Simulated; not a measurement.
The mean radii <r> (bohr) of the occupied orbitals of an atom or ion are listed with their occupations. All-electron calculation, scalar-relativistic Kohn-Sham, PBEsol, spin-polarised, spherical densities, finite nucleus; Fermi nuclear charge, rms radius of each element as measured or else 0.836 A^(1/3) + 0.57 fm. Program: a radial shooting solver on a logarithmic mesh with Libxc functionals.

orbital  occ.      <r>
1s up       1  0.01434
1s down     1  0.01434
2s up       1  0.06022
2s down     1  0.06022
2p up       3  0.05562
2p down     3  0.05562
3s up       1   0.1552
3s down     1   0.1552
3p up       3   0.1587
3p down     3   0.1587
3d up       5   0.1440
3d down     5   0.1440
4s up       1   0.3366
4s down     1   0.3365
4p up       3   0.3604
4p down     3   0.3604
4d up       5   0.3735
4d down     5   0.3733
4f up       7   0.3698
4f down     7   0.3695
5s up       1   0.6747
5s down     1   0.6743
5p up       3   0.7354
5p down     2   0.7354

Name the element and its charge. Open shells, if any, are filled with parallel spins first.

Answer. Z = 89, actinium, charge +22: Ac22+ in [Kr] 4d10 4f14 5s2 5p5. The 1s radius gives Z: for a bare nucleus <r> = (2 gamma + 1)/(2Z) with gamma = sqrt(1 - (Z/c)^2), 0.01416 bohr for Z = 89, and screening makes it slightly larger (0.01434 here). The occupations add up to 67, and the charge is Z minus that.

The calculation behind this took 0.22 s of wall time on one thread (processor not recorded).
